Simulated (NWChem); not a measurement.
System: Al₂H₂O₂F₄; SMILES of its parts [OH][Al]([F])[F].[OH][Al]([F])[F]

NWChem input:

```
start job
memory heap 200 mb stack 900 mb global 1100 mb
geometry units angstroms noautoz
  Al    -0.000000     1.402424    -0.000001
  Al    -0.000001    -1.402424    -0.000001
  O     -0.000985     0.000000     1.208900
  H     -0.376994    -0.000000     2.104334
  F      1.432317     2.259646    -0.075766
  F     -1.432321     2.259640     0.075763
  O      0.000988    -0.000000    -1.208894
  H      0.376996    -0.000000    -2.104331
  F      1.432317    -2.259646    -0.075766
  F     -1.432321    -2.259640     0.075763
end
basis spherical
  * library 6-31g*
end
dft
  xc b3lyp
  iterations 150
  mulliken
end
task dft energy
```

Output (shortened):

```
             Northwest Computational Chemistry Package (NWChem) 7.3.0
             --------------------------------------------------------

 C1  symmetry detected

                             Geometry "geometry" -> ""
                             -------------------------

 Output coordinates in angstroms (scale by  1.889725989 to convert to a.u.)

  No.       Tag          Charge          X              Y              Z
 ---- ---------------- ---------- -------------- -------------- --------------
    1 Al                  13.0000     0.00000064     1.40242400    -0.00000057
    2 Al                  13.0000    -0.00000004    -1.40242400    -0.00000065
    3 O                    8.0000    -0.11867029    -0.00000000     1.20306210
    4 H                    1.0000    -0.58006685    -0.00000005     2.05763687
    5 F                    9.0000     1.43288983     2.25964616     0.06403541
    6 F                    9.0000    -1.43289263     2.25963984    -0.06403796
    7 O                    8.0000     0.11867409     0.00000000    -1.20305497
    8 H                    1.0000     0.58006994     0.00000005    -2.05763282
    9 F                    9.0000     1.43289034    -2.25964584     0.06403545
   10 F                    9.0000    -1.43289212    -2.25964016    -0.06403792

 Effective nuclear repulsion energy (a.u.)     577.9682482661

                                 NWChem DFT Module
                                 -----------------

 Summary of "ao basis" -> "ao basis" (spherical)
 ------------------------------------------------------------------------------
       Tag                 Description            Shells   Functions and Types
 ---------------- ------------------------------  ------  ---------------------
 Al                          6-31g*                  8       18   4s3p1d
 O                           6-31g*                  6       14   3s2p1d
 H                           6-31g*                  2        2   2s
 F                           6-31g*                  6       14   3s2p1d

            General Information
            -------------------
          SCF calculation type: DFT
          Wavefunction type:  closed shell.
          No. of atoms     :    10
          No. of electrons :    80
           Alpha electrons :    40
            Beta electrons :    40
          Charge           :     0
          Spin multiplicity:     1
          Use of symmetry is: off; symmetry adaption is: off
          Maximum number of iterations: 150
          AO basis - number of functions:   124
                     number of shells:    56
          Convergence on energy requested:  1.00D-06
          Convergence on density requested:  1.00D-05
          Convergence on gradient requested:  5.00D-04

              XC Information
              --------------
                         B3LYP Method XC Potential
                     Hartree-Fock (Exact) Exchange  0.200
                        Slater Exchange Functional  0.800 local
                    Becke 1988 Exchange Functional  0.720 non-local
              Lee-Yang-Parr Correlation Functional  0.810
                  VWN I RPA Correlation Functional  0.190 local

             Grid Information
             ----------------
          Grid used for XC integration:  medium
          Radial quadrature: Mura-Knowles
          Angular quadrature: Lebedev.
          Tag              B.-S. Rad. Rad. Pts. Rad. Cut. Ang. Pts.
          ---              ---------- --------- --------- ---------
          Al                  1.25       88          11.0       590
          O                   0.60       49           9.0       434
          H                   0.35       45          11.0       434
          F                   0.50       49          11.0       434
          Grid pruning is: on
          Number of quadrature shells:   560
          Spatial weights used:  Erf1

      Superposition of Atomic Density Guess
      -------------------------------------

 Sum of atomic energies:       -1031.71179904

      Non-variational initial energy
      ------------------------------

 Total energy =   -1032.886507
 1-e energy   =   -2588.841527
 2-e energy   =     977.986772
 HOMO         =      -0.528962
 LUMO         =      -0.074735

     ---------------------------------------------
      Total Density - Mulliken Population Analysis
     ---------------------------------------------

    Atom       Charge   Shell Charges
 -----------   ------   -------------------------------------------------------
    1 Al  13    11.16   2.00  2.00  5.97  0.40  0.44  0.03  0.11  0.20
    2 Al  13    11.16   2.00  2.00  5.97  0.40  0.44  0.03  0.11  0.20
    3 O    8     9.00   2.00  0.90  3.10  0.90  2.10  0.01
    4 H    1     0.42   0.34  0.08
    5 F    9     9.71   2.00  0.95  3.51  1.02  2.23  0.01
    6 F    9     9.71   2.00  0.95  3.51  1.02  2.23  0.01
    7 O    8     9.00   2.00  0.90  3.10  0.90  2.10  0.01
    8 H    1     0.42   0.34  0.08
    9 F    9     9.71   2.00  0.95  3.51  1.02  2.23  0.01
   10 F    9     9.71   2.00  0.95  3.51  1.02  2.23  0.01

   convergence    iter        energy       DeltaE   RMS-Dens  Diis-err
 ---------------- ----- ----------------- --------- --------- ---------
 d= 0,ls=0.0,diis     1  -1036.1749476121 -1.61D+03  1.71D-02  1.88D+00
 d= 0,ls=0.0,diis     2  -1036.0330074086  1.42D-01  8.50D-03  4.18D+00
 d= 0,ls=0.0,diis     3  -1036.3684811625 -3.35D-01  9.97D-04  2.73D-02
 d= 0,ls=0.0,diis     4  -1036.3692955483 -8.14D-04  4.75D-04  1.63D-02
 d= 0,ls=0.0,diis     5  -1036.3707313642 -1.44D-03  6.15D-05  3.08D-04
  Resetting Diis
 d= 0,ls=0.0,diis     6  -1036.3707601945 -2.88D-05  6.34D-06  8.25D-07
 d= 0,ls=0.0,diis     7  -1036.3707602747 -8.02D-08  2.23D-06  6.32D-08

         Total DFT energy =    -1036.370760274728
      One electron energy =    -2595.127574290952
           Coulomb energy =     1078.425419529070
    Exchange-Corr. energy =      -97.636853778966
 Nuclear repulsion energy =      577.968248266119

 Numeric. integr. density =       80.000012507528

                       DFT Final Molecular Orbital Analysis
                       ------------------------------------

 Vector   38  Occ=2.000000D+00  E=-3.804665D-01
              MO Center=  9.3D-07, -4.3D-06, -1.1D-06, r^2= 7.4D+00
   Bfn.  Coefficient  Atom+Function         Bfn.  Coefficient  Atom+Function
  ----- ------------  ---------------      ----- ------------  ---------------
    56      0.248942   5 F  py               70     -0.248946   6 F  py
   100      0.248946   9 F  py              114     -0.248943  10 F  py
    55     -0.213120   5 F  px               69     -0.213120   6 F  px
    99      0.213122   9 F  px              113      0.213119  10 F  px
    60      0.184553   5 F  py               74     -0.184556   6 F  py

 Vector   39  Occ=2.000000D+00  E=-3.782546D-01
              MO Center=  4.6D-06,  3.2D-06, -4.8D-06, r^2= 5.9D+00
   Bfn.  Coefficient  Atom+Function         Bfn.  Coefficient  Atom+Function
  ----- ------------  ---------------      ----- ------------  ---------------
    57      0.275067   5 F  pz               71     -0.275074   6 F  pz
   101      0.275072   9 F  pz              115     -0.275067  10 F  pz
    39     -0.239762   3 O  px               83      0.239766   7 O  px
    61      0.200811   5 F  pz               75     -0.200816   6 F  pz
   105      0.200814   9 F  pz              119     -0.200811  10 F  pz

 Vector   40  Occ=2.000000D+00  E=-3.733248D-01
              MO Center= -7.9D-06,  4.6D-06,  1.9D-05, r^2= 6.6D+00
   Bfn.  Coefficient  Atom+Function         Bfn.  Coefficient  Atom+Function
  ----- ------------  ---------------      ----- ------------  ---------------
    56      0.261529   5 F  py               70     -0.261534   6 F  py
   100     -0.261531   9 F  py              114      0.261531  10 F  py
    60      0.191456   5 F  py               74     -0.191460   6 F  py
   104     -0.191458   9 F  py              118      0.191457  10 F  py
    39      0.176825   3 O  px               83      0.176808   7 O  px

 Vector   41  Occ=0.000000D+00  E=-4.056694D-02
              MO Center=  7.5D-06, -3.3D-08, -2.3D-05, r^2= 6.9D+00
   Bfn.  Coefficient  Atom+Function         Bfn.  Coefficient  Atom+Function
  ----- ------------  ---------------      ----- ------------  ---------------
    10      0.614593   1 Al s                28      0.614593   2 Al s
    42     -0.526652   3 O  s                86     -0.526660   7 O  s
    52      0.391135   4 H  s                96      0.391143   8 H  s
    58     -0.159599   5 F  s                72     -0.159598   6 F  s
   102     -0.159599   9 F  s               116     -0.159598  10 F  s

 Vector   42  Occ=0.000000D+00  E= 2.675827D-03
              MO Center= -2.1D-07, -2.9D-08,  1.1D-05, r^2= 7.8D+00
   Bfn.  Coefficient  Atom+Function         Bfn.  Coefficient  Atom+Function
  ----- ------------  ---------------      ----- ------------  ---------------
    42     -0.486979   3 O  s                86      0.486976   7 O  s
    13      0.448581   1 Al pz               31      0.448581   2 Al pz
    52      0.404030   4 H  s                96     -0.404036   8 H  s
    45     -0.190918   3 O  pz               89     -0.190923   7 O  pz
    41     -0.138159   3 O  pz               85     -0.138162   7 O  pz

 Vector   43  Occ=0.000000D+00  E= 2.734017D-02
              MO Center=  8.7D-07, -1.2D-07, -8.6D-06, r^2= 9.9D+00
   Bfn.  Coefficient  Atom+Function         Bfn.  Coefficient  Atom+Function
  ----- ------------  ---------------      ----- ------------  ---------------
    10      0.727909   1 Al s                28     -0.727909   2 Al s
    12      0.397152   1 Al py               30      0.397152   2 Al py
    58     -0.239463   5 F  s                72     -0.239462   6 F  s
   102      0.239462   9 F  s               116      0.239462  10 F  s
    40     -0.163122   3 O  py               84     -0.163123   7 O  py

     ---------------------------------------------
      Total Density - Mulliken Population Analysis
     ---------------------------------------------

    Atom       Charge   Shell Charges
 -----------   ------   -------------------------------------------------------
    1 Al  13    11.80   2.00  2.00  5.97  0.47  0.80 -0.03  0.23  0.37
    2 Al  13    11.80   2.00  2.00  5.97  0.47  0.80 -0.03  0.23  0.37
    3 O    8     8.78   2.00  0.87  2.98  0.95  1.98  0.01
    4 H    1     0.53   0.45  0.07
    5 F    9     9.44   2.00  0.92  3.31  1.04  2.17  0.01
    6 F    9     9.44   2.00  0.92  3.31  1.04  2.17  0.01
    7 O    8     8.78   2.00  0.87  2.98  0.95  1.98  0.01
    8 H    1     0.53   0.45  0.07
    9 F    9     9.44   2.00  0.92  3.31  1.04  2.17  0.01
   10 F    9     9.44   2.00  0.92  3.31  1.04  2.17  0.01

     -------------------------------------------
      Total Density - Lowdin Population Analysis
     -------------------------------------------

    Atom       Charge   Shell Charges
 -----------   ------   -------------------------------------------------------
    1 Al  13    12.49   2.00  1.96  5.88  0.38  0.97  0.15  0.41  0.74
    2 Al  13    12.49   2.00  1.96  5.88  0.38  0.97  0.15  0.41  0.74
    3 O    8     8.38   1.99  0.83  2.83  0.66  2.05  0.02
    4 H    1     0.63   0.42  0.20
    5 F    9     9.25   1.99  0.92  3.18  0.84  2.30  0.01
    6 F    9     9.25   1.99  0.92  3.18  0.84  2.30  0.01
    7 O    8     8.38   1.99  0.83  2.83  0.66  2.05  0.02
    8 H    1     0.63   0.42  0.20
    9 F    9     9.25   1.99  0.92  3.18  0.84  2.30  0.01
   10 F    9     9.25   1.99  0.92  3.18  0.84  2.30  0.01

     Multipole analysis of the density
     ---------------------------------

     L   x y z        total         alpha         beta         nuclear
     -   - - -        -----         -----         ----         -------
     0   0 0 0     -0.000000    -40.000000    -40.000000     80.000000

     1   1 0 0      0.000003      0.000002      0.000002      0.000000
     1   0 1 0      0.000000      0.000000      0.000000     -0.000000
     1   0 0 1     -0.000009     -0.000005     -0.000005      0.000000

     2   2 0 0    -47.114590   -157.137724   -157.137724    267.160857
     2   1 1 0      0.000011      0.000005      0.000005      0.000001
     2   1 0 1     -3.916203      0.484824      0.484824     -4.885850
     2   0 2 0    -51.077348   -445.053264   -445.053264    839.029179
     2   0 1 1      0.000001      0.000001      0.000001     -0.000000
     2   0 0 2    -28.423838    -70.943534    -70.943534    113.463230
```

Level: B3LYP/6-31G* (spherical d). Geometry: optimised at PBE-D3(BJ)/def2-SVP. B3LYP is NWChem's, with the RPA form of VWN correlation.
